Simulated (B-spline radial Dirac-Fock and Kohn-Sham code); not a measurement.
These are calculated numbers from a radial B-spline solver; the model is ΔSCF Dirac-Fock with Breit, self-energy and vacuum polarisation, finite nucleus, configuration average. Free atoms and ions in their tabulated ground configurations, energies from the vacuum level.

**Question.** Order these levels by binding energy, lowest first.
A. Fl 2p1/2
B. Sg⁶⁺ 2p3/2
C. Ac³⁺ 2s
D. Md⁴⁺ 2s
E. Eu 1s
F. Md⁷⁺ 2p1/2

**Answer.** C (19883.1 eV), B (23997.2 eV), F (27563.1 eV), D (28454.9 eV), A (40223.0 eV), E (48520.8 eV).

**Question.** Order these levels by binding energy, lowest first.
A. Au⁷⁺ 2p3/2
B. Cm⁶⁺ 3s
C. Ta³⁺ 2p1/2
D. Rb⁺ 1s
E. W 2p1/2
F. Tl⁴⁺ 2p1/2

**Answer.** B (6440.8 eV), C (11174.0 eV), E (11551.0 eV), A (12043.2 eV), F (14754.8 eV), D (15212.0 eV).

**Question.** Order these levels by binding energy, lowest first.
A. Sb⁴⁺ 3d5/2
B. V⁷⁺ 2p1/2
C. Ba³⁺ 3d5/2
D. Np²⁺ 4d5/2
E. Nb⁵⁺ 3p1/2
F. Dy⁷⁺ 4p3/2

**Answer.** F (411.7 eV), E (456.6 eV), A (582.3 eV), B (684.2 eV), D (789.7 eV), C (817.0 eV).

**Question.** Order these levels by binding energy, lowest first.
A. Cl²⁺ 2s
B. Sr⁶⁺ 3d3/2
C. Ra⁴⁺ 5s
D. Pt⁺ 4d3/2
E. Es⁴⁺ 5s
F. Dy⁴⁺ 4d5/2

**Answer.** F (221.5 eV), B (232.4 eV), C (304.1 eV), A (311.4 eV), D (351.3 eV), E (495.5 eV).

**Question.** Order these levels by binding energy, lowest first.
A. Dy³⁺ 4d5/2
B. Th³⁺ 5d5/2
C. Db⁴⁺ 6s
D. At⁷⁺ 5p3/2
E. Ni²⁺ 3s
F. Mt⁴⁺ 6p1/2

**Answer.** B (115.3 eV), F (131.2 eV), C (135.0 eV), E (150.4 eV), A (198.9 eV), D (212.2 eV).
